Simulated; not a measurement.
The gradient vanishes at this geometry of [tetraantimony]+.

```xyz
4

Sb     1.6237    -0.1547    -0.6344
Sb    -0.8785    -1.3626    -0.6589
Sb    -0.2369    -0.0990     1.7312
Sb    -0.5084     1.6163    -0.4379
```
Charge +1, spin multiplicity 2.

Problem. A frequency calculation with PBE0/def2-TZVP with def2 ECPs, unrestricted follows. What does it show?

Solution. Minimum. Harmonic wavenumbers (cm⁻¹): 102, 115, 129, 192, 192, 240. No other multiplicity that converged ends lower. At this point <S²> = 0.76. Spin–orbit coupling is left out, which matters for heavy atoms.
